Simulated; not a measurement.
The gradient vanishes at this geometry of [WF4(OH)]+ (point group C3v).

```xyz
7

W     -0.1637    -0.3269    -0.0053
F      1.3890    -1.1745    -0.3279
F     -0.7448    -0.1346     1.6856
F     -1.2241     0.1511    -1.3766
F     -0.9805    -1.9554    -0.0288
O      0.6447     1.2861     0.0192
H      1.0794     2.1542     0.0338
```
Charge +1, spin multiplicity 1.

Minimum or saddle, according to r2SCAN/def2-TZVP with def2 ECPs, unrestricted?

Minimum. Vibrational wavenumbers (cm⁻¹): 110, 110, 211, 211, 285, 330, 330, 516, 516, 735, 786, 786 (the lowest ones). No other multiplicity that converged ends lower. At this point <S²> = 0.00. Spin–orbit coupling is left out, which matters for heavy atoms.
